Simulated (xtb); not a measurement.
cadmium atom (Cd), singlet (GFN-xTB shapes and energies of metal compounds can be far from the true ones).

The xtb input:
```
$ xtb mol.xyz --gfn 2 --alpb water --json

# file mol.xyz
1

Cd     0.00000000     0.00000000     0.00000000
```

Question: What does this run give for the total energy?

Answer: 
```yaml
total_energy: -0.5354 Eh
```
